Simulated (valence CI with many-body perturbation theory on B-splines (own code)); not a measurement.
# Ra¹⁶⁺: magnetic and hyperfine properties of the levels

Level of theory: relativistic CI+MBPT: four valence electrons over a frozen Dirac-Fock core [Xe] 4f14, radial functions for each j: 7 s, 7 p, 8 d, 6 f, 4 g, 1 h, with the one-electron correlation potential Σ1 (screened to all orders), the two-electron term Σ2, the three-electron term Σ3, Breit, model QED; selected single and double excitations, second order for the rest, scaled by the run's own slope (own B-spline code, finite nucleus).

No measured levels were compared; by estimate terms of the open shell hold to 2 to 4 % of their energy, and close levels can change places. Excitations out of the core, of the other parity, are not computed and may begin above about 65.9 eV (a cautious bound); beyond it only levels of the ground parity were kept, without lifetimes.

A/g_I is the dipole constant over the nuclear g factor μ/I (μ in nuclear magnetons, uniformly magnetised nucleus), B/Q the quadrupole constant per barn. Both hold the static response of the core; the bare values leave it out. Large factors of s and p1/2 electrons are usually good to 5 to 10 %; those of open d and f shells near neutrality can be off by tens of per cent, and small factors of p3/2, d and f electrons come from cancelling terms and can be off by a factor of two or in sign, in half-filled shells by more. B is blank for J = 1/2, where it vanishes, and for nearly pure S terms. Energies count from the lowest level. Levels with J = 0 are left out.

Levels are named by their leading jj configuration (3d3/2^4 stands for four electrons in 3d with j = 3/2), which in mixed levels can hold well under half, so a name can repeat and another be missing. Letters in brackets count levels of one name in rising energy.

```
                     Level  E (eV)      g  A/g_I (MHz)  A/g_I bare  B/Q (MHz/b)  B/Q bare
       (5d3/2^3 5d5/2) J=1   5.234  1.499        -2400        -626         1840      1610
       (5d3/2^3 5d5/2) J=2   7.538  1.307         1370        2700         4040      3580
       (5d3/2^3 5d5/2) J=4   7.751  1.099         4330        4930         -439      -639
       (5d3/2^3 5d5/2) J=3   8.343  1.204         3110        4130         2680      2280
 (5d3/2^2 5d5/2^2) J=2 [a]  12.901  1.146         1760        2120         3970      3620
 (5d3/2^2 5d5/2^2) J=4 [a]  12.924  1.161         3190        3950        -2610     -2490
 (5d3/2^2 5d5/2^2) J=3 [a]  13.225  1.116         3100        3540          929       831
     (5d3/2^2 5d5/2^2) J=5  14.189  1.084         4100        4550         4660      4100
     (5d3/2^2 5d5/2^2) J=1  14.673  1.159         4070        4980          404       310
     (5d3/2^2 5d5/2^2) J=6  14.890  1.086         4320        4820         5600      4910
 (5d3/2^2 5d5/2^2) J=3 [b]  15.665  1.112         4370        5050         1650      1470
 (5d3/2^2 5d5/2^2) J=4 [b]  15.682  1.033         4930        5220        -1720     -1470
 (5d3/2^2 5d5/2^2) J=2 [b]  15.843  1.105         4000        4550         1880      1660
 (5d3/2^2 5d5/2^2) J=2 [c]  18.186  1.007         5980        6330         -720      -709
 (5d3/2^2 5d5/2^2) J=4 [c]  18.611  1.231         2310        3330         7470      6720
   (5d3/2 5d5/2^3) J=3 [a]  20.473  1.157         2190        2720          895       911
   (5d3/2 5d5/2^3) J=4 [a]  20.648  1.114         3090        3510        -2670     -2460
 (5d3/2^2 5d5/2^2) J=2 [d]  20.841  1.223         2950        4040        -2040     -1750
   (5d3/2 5d5/2^3) J=1 [a]  21.399  0.896         5450        4940         1990      1720
       (5d3/2 5d5/2^3) J=5  21.551  1.147         3250        3920        -3440     -3120
       (5d3/2 5d5/2^3) J=6  21.850  1.078         4100        4510         7120      6480
   (5d3/2 5d5/2^3) J=2 [a]  23.105  1.038         4870        5170         4380      3800
   (5d3/2 5d5/2^3) J=3 [b]  23.470  1.091         3960        4420         2320      2250
   (5d3/2 5d5/2^3) J=1 [b]  25.953  1.443        -1010         716        -3240     -2840
   (5d3/2 5d5/2^3) J=3 [c]  25.968  1.064         4510        4900         7070      6240
   (5d3/2 5d5/2^3) J=4 [b]  26.401  1.042         4680        4970         6910      6300
   (5d3/2 5d5/2^3) J=2 [b]  26.901  1.119         3850        4460        -7200     -6390
             (5d5/2^4) J=4  29.200  1.161         2640        3280        -6150     -5430
             (5d5/2^4) J=2  31.398  1.048         3550        3630         2130      1840
          (5d3/2^3 6s) J=1  83.912  0.269       -52400      -49500        -2780     -2530
          (5d3/2^3 6s) J=2  84.615  1.055        67600       63100        -5800     -5280
(5d3/2^2 5d5/2 6s) J=3 [a]  89.642  1.232        39900       37800        -2670     -2510
(5d3/2^2 5d5/2 6s) J=2 [a]  90.020  1.082       -11200       -9650         -352      -393
(5d3/2^2 5d5/2 6s) J=1 [a]  91.110  1.710        13300       14300         1310      1120
(5d3/2^2 5d5/2 6s) J=2 [b]  91.321  1.226        43200       40900        -4190     -3770
```

Timing: the run behind this took 6 min of wall time on one thread of Intel Xeon at 2.3 GHz. The host was shared with other jobs, which can slow a run.
